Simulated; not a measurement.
Reaction (substitution at a C–C bond): `N=CC[SiH3]` + `C=N` → `C=NC=N` + `C[SiH3]`

Program: an electronic-structure code. Geometries: PBE0-D4/def2-TZVP. ΔE: electronic, gas phase. CBS: MP2 limit from def2 TZ/QZ plus the TZ coupled-cluster correction, frozen cores. This one scheme is used for every species. DFT in def2-TZVPP. Each species was taken in one conformer, which may not be the lowest.

`N=CC[SiH3]`:

Cartesian coordinates in Å:
```
N -1.219 1.619 1.053
C -0.714 1.151 -0.008
C 0.574 0.418 -0.169
Si 0.290 -1.445 -0.320
H -0.601 1.459 1.851
H -1.303 1.268 -0.925
H 1.088 0.744 -1.080
H 1.239 0.600 0.681
H 1.583 -2.126 -0.591
H -0.287 -1.966 0.945
H -0.650 -1.722 -1.437
```

`C=N`:

Z-matrix (Å, degrees):
```
C
N 1 1.261
H 1 1.096 2 124.9
H 1 1.092 2 118.8 3 -180.0
H 2 1.021 1 111.0 3 -0.0
```

`C=NC=N`:

```xyz
8

C    -0.329   -1.335    0.323
N    -0.496   -0.087    0.437
C     0.358    0.725   -0.332
N     0.319    1.984   -0.331
H     0.431   -1.781   -0.332
H    -0.960   -2.013    0.894
H     1.094    0.211   -0.964
H    -0.417    2.296    0.306
```

`C[SiH3]`:

```xyz
8

C     0.544   -0.762   -0.314
Si   -0.487    0.682    0.281
H     0.267   -1.041   -1.333
H     0.399   -1.633    0.328
H     1.606   -0.508   -0.308
H    -0.290    1.866   -0.597
H    -0.107    1.063    1.668
H    -1.933    0.333    0.275
```

```
     species  BHLYP energy (Eh)
`N=CC[SiH3]`         -424.62151
       `C=N`          -94.60852
    `C=NC=N`         -188.03449
   `C[SiH3]`         -331.20404
```

(1) Work out ΔE.

Largest T1 diagnostic among the species: 0.014.

## Answers

(1) ΔE = (-188.03449) + (-331.20404) − (-424.62151) − (-94.60852) = -0.00850 Eh = -0.23 eV. CCSD(T)/CBS gives -0.15 eV.

In def2-TZVPP, CCSD(T) changes the Hartree–Fock value by +0.05 eV (the triples alone add −0.01 eV) and MP2 changes it by +0.04 eV. At CCSD(T), def2-SVP lies −0.09 eV from the extrapolated value and def2-TZVPP −0.02 eV. The D4 term adds +0.03 eV with B3LYP and +0.02 eV with PBE0; it sums over pairs of atoms, weighted by their polarisabilities, and B3LYP, whose exchange is more repulsive, gets the larger term.

B3LYP here is the variant with VWN-RPA as its local correlation; programs differ in this.

Wall-clock times of runs on species here (5 to 11 atoms): PBE0-D4/def2-TZVPP single point (4 runs), 0.7 to 3.1 s each; CCSD(T)/def2-SVP single point (4 runs), 0.35 to 3.5 s each; PBE0-D4/def2-TZVP relaxation (4 runs), 2.9 to 31 s each; CCSD(T)/def2-TZVPP single point (4 runs), 2.5 s to 5.6 min each; PBE0-D4/def2-TZVP vibrational analysis (4 runs), 11 s to 2.5 min each. They ran on 2 to 4 threads of Arm Neoverse V2 (where recorded). Some hosts were shared, so the times are rough. The program was a development build.
